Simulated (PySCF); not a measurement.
Below is a simulated gas-phase N 1s photoelectron spectrum of `CCN[SiH2]N`.

Every computed line was given a Gaussian of 0.4 eV full width at half maximum and an area set by the number of equivalent atoms; the highest printed point is 100. Method: delta-SCF UKS SCAN, pcX-2 on the ionised atom, pcseg-1 elsewhere, spin-free X2C (PySCF).

(binding energy (eV), intensity): (403.5, 0), (403.6, 2), (403.7, 8), (403.8, 24), (403.9, 54), (404.0, 85), (404.1, 100), (404.2, 97), (404.3, 96), (404.4, 100), (404.5, 94), (404.6, 68), (404.7, 36), (404.8, 13), (404.9, 3), (405.0, 1)

**Question.** How many maxima does the curve show, and how many computed lines lie under it?

**Answer.** The curve has 2 maxima (at 404.1 and 404.4 eV). Under it lie 2 lines from 2 inequivalent nitrogen sites.

**Question.** Decompose the envelope and assign each component. Numbering: `[CH3:1][CH2:2][NH:3][SiH2:4][NH2:5]`.

**Answer.** 
```json
{"position (eV)": "404.08", "relative area": "1", "line": "N 1s", "atoms": "N3", "environment": "silicon-bound nitrogen"}
{"position (eV)": "404.47", "relative area": "1", "line": "N 1s", "atoms": "N5", "environment": "silicon-bound nitrogen"}
```

**Question.** Above which line width would these two lines show one maximum?

**Answer.** Two equal Gaussians merge once their distance is under 2σ = FWHM/1.177. With 0.39 eV between them that is a full width over 0.46 eV.

Lowest listed N 1s: N3, bonded to C, H and Si. Highest, 0.39 eV above it: N5, bonded to 2 H and Si. Summing the Pauling electronegativity differences to the bonded atoms, each weighted by its formal bond order, gives -2.47 for the lowest site and -2.82 for the highest; the largest sum, -2.47, belongs to N3, 0.39 eV below the top. The smallest sum, -2.82, belongs to N5, 0.39 eV above the lowest.

Shake-up satellites, vibrational structure and lifetime widths aren't simulated. The structure is a single GFN2-xTB conformer in the gas phase; no vibrational or solvent corrections.

The values belong to the conformer `[CH3:1][CH2:2][NH:3][SiH2:4][NH2:5]`: C1–C2–N3–Si4 -82°, C2–N3–Si4–N5 -179°, H–N5–Si4–N3 -177°, H–N5–Si4–N3 50°.

Cost: the PySCF run behind this (15 atoms in its input) took 2.4 min of wall time on one thread of Intel Xeon at 2.5 GHz, with a peak memory of 0.6 GiB. The host was shared, so the time is rough.
